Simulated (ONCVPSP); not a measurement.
Cutoff test, Al, ONCV

Al (Z = 13), optimised norm-conserving Vanderbilt (ONCV), made with ONCVPSP 4.0.1 (PBEsol, scalar-relativistic). Core [Ne], reference 3s1.5 3p1.5. Waves: 3s: rc 2.10 bohr, ncon 3, nbas 8, qcut 3.2 1/bohr, 1 projector; 3p: rc 2.90 bohr, ncon 4, nbas 7, qcut 2.6 1/bohr, 2 projectors, debl 3.6 Ha; d scattering state at 0.19 Ha: rc 3.20 bohr, ncon 5, nbas 8, qcut 3.5 1/bohr, 2 projectors, debl 1.8 Ha. Local part: polynomial inside 1.85 bohr (lpopt 5, dvloc0 0 Ha). Core correction: Teter function, fcfact 5.5, rcfact 1.1.

**Question.** For each optimised wave give the share of its norm inside rc, the residual kinetic energy above qcut (Ha) and the cutoffs (Ha) for errors of 10, 1, 0.1 and 0.01 mHa per electron.

**Answer.**

```
         wave  norm inside rc  residual KE  10 mHa  1 mHa  0.1 mHa  0.01 mHa
           3s           0.377      5.1e-04     2.6    4.6     19.3      52.8
           3p           0.441      1.4e-05     1.3    2.1      2.8       4.2
p projector 2           0.157      7.1e-01     6.0    7.5     11.2      23.7
d projector 1           0.495      1.5e-04     3.1    4.9      7.3      19.0
d projector 2           0.264      3.0e-02     7.6   23.3     28.3      30.9
```

The occupied waves need 4.6 Ha and 19 Ha for 1 and 0.1 mHa. The cutoffs count occupied waves only; projector 2 of the d channel, the hardest unoccupied one, needs 23 Ha at the loose tolerance.

The ONCVPSP run behind this needed 2.6 s (wall time) on one thread (processor not recorded).
